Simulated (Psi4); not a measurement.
Here is a job for Psi4.
```
memory 2 GB

molecule {
-1 1
  N    -0.01597523   -0.02962172    1.38373483
  C     0.01557545   -0.06582818   -1.36989980
  C    -0.00521036    1.10543325    0.69612625
  C    -0.01054599   -1.15662589    0.66382466
  C     0.00511221   -1.33380566   -0.73772362
  C     0.01077742    1.14303371   -0.68694833
  H     0.02830252   -0.02508551   -2.46852276
  H    -0.00972220    2.02524692    1.29071120
  H    -0.02017221   -2.05150868    1.30507188
  H     0.01916619    2.10545597   -1.20567905
}

set basis 6-311++g**
set freeze_core true

energy('mp2')
print_variables()
```

**Question.** What is the computed MP2 correlation energy (MP2/6-311++G** in Psi4 1.11)?

**Answer.** -0.8697 Eh

**Question.** Predict the total energy from MP2/6-311++G**.

**Answer.** -246.9722 Eh

**Question.** What nuclear repulsion energy does MP2/6-311++G** give?

**Answer.** 196.5517 Eh

**Question.** Give the number of basis functions at the level MP2/6-311++G**.

**Answer.** 160

**Question.** Roughly what does it cost on one core?

**Answer.** roughly 10 core-seconds.
